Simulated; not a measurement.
Gas-phase electronic energies from the program, PBE0-D4/def2-TZVP geometries. CBS: MP2 limit from def2 TZ/QZ plus the TZ coupled-cluster correction, frozen cores. This one scheme is used for every species. DFT in def2-TZVPP. def2 core potentials past Kr. For Mo outer-core shells are correlated without core-valence functions, which leaves a few kJ/mol of doubt a bond. Each species was taken in one conformer, which may not be the lowest.

Reaction (ligand exchange at a Mo–N bond): `[CH3][Mo]([NH2])(=[O])=[S]` + H–F → `[CH3][Mo](=[O])([F])=[S]` + NH₃

```
        level  ΔE (kcal/mol)  difference from CCSD(T)/CBS
      BLYP-D4          -11.8                         -3.4
     BHLYP-D4          -10.3                         -1.9
       r2SCAN          -12.7                         -4.3
      r2SCAN0          -11.0                         -2.6
        BHLYP          -11.8                         -3.4
  HF/def2-SVP          -11.7                         -3.3
 MP2/def2-SVP           -8.6                         -0.2
HF/def2-TZVPP          -12.3                         -3.9
 HF/CBS(def2)          -12.6                         -4.2
MP2/CBS(def2)           -7.1                          1.3
  CCSD(T)/CBS           -8.4                            0
```

Largest T1 diagnostic among the species: 0.025, so the coupled-cluster value is less sure than usual.

From BLYP to BHLYP (50 % exact exchange), in def2-TZVPP and without D4, ΔE moves by +2.3 kcal/mol. The D4 term adds +1.9 kcal/mol with B3LYP and +1.0 kcal/mol with PBE0; it sums over pairs of atoms, weighted by their polarisabilities, and B3LYP, whose exchange is more repulsive, gets the larger term.

B3LYP here is the variant with VWN-RPA as its local correlation; programs differ in this.

CCSD(T)/CBS has its own doubt, a few kJ/mol and more with outer-core shells, so smaller differences from it don't rank the levels.

Wall-clock times of runs on species here (2 to 10 atoms): BLYP-D4/def2-TZVPP single point (4 runs), 0.15 to 4.4 s each on 2 to 4 threads; PBE0-D4/def2-TZVP vibrational analysis (4 runs), 1.2 s to 1.7 min each on 2 to 4 threads, plus one NVIDIA H100 GPU for one of the runs. They ran on AMD EPYC 7R13 or Arm Neoverse V2 (where recorded). Some hosts and some GPUs were shared, so the times are rough. The program was a development build.
